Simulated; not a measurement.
Ligand exchange: GeH(CH3)2Br + C2H3ClO → GeH(CH3)2Cl + C2H3BrO

Species: GeH(CH3)2Br, singlet; C2H3ClO (acetyl chloride) `CC(=O)Cl`, singlet; GeH(CH3)2Cl, singlet; C2H3BrO `CC(=O)Br`, singlet. The partners trade Br for Cl: Ge–Br and C–Cl bonds give way to Ge–Cl and C–Br.

Shapes, held fixed at every level: PBE0-D4/def2-TZVP. Programs: an electronic-structure code. Electronic energies: no zero-point or thermal term.

```tsv
level	kind	ΔE (kJ/mol)	less CCSD(T)/def2-TZVPP	core time (sum over the molecules)
HF/def2-TZVPP	Hartree–Fock	+9.9	+5.3	–
PBE-D4/def2-TZVPP	GGA	+4.0	-0.6	30 s
r2SCAN-D4/def2-TZVPP	meta-GGA	+4.0	-0.6	54 s
B3LYP-D4/def2-TZVPP	global hybrid	+3.4	-1.2	54 s
PBE0-D4/def2-TZVPP	global hybrid	+6.9	+2.3	38 s
wB97M-V/def2-TZVPP	range-separated hybrid	+7.2	+2.6	2.1 min
B2PLYP/def2-TZVPP	double hybrid	+3.8	-0.8	63 s
CCSD(T)/def2-TZVPP	coupled cluster or CI	+4.6	0.0	15 min
```

The highest level, CCSD(T)/def2-TZVPP, gives ΔE = +4.6 kJ/mol; the levels span +3.4 to +9.9. The column of differences is taken from that level and isn't an error. No measured value is set beside it here. Relativity is left out for Br, Ge. Outer-core shells of Br, Ge are correlated, in sets that cover them unevenly. Core time is wall time times threads, on shared x86 and Arm servers, and rough.

Time and hardware: 31 timed runs behind this (inputs of 7 to 11 atoms) took 1.2 s to 2.7 min of wall time each (median 4.7 s), on 2 to 4 threads of various AMD EPYC, Arm Neoverse and Intel Xeon processors, plus one NVIDIA H100 GPU for one of the runs. The hosts and some GPUs were shared with other jobs. The program was a development build.
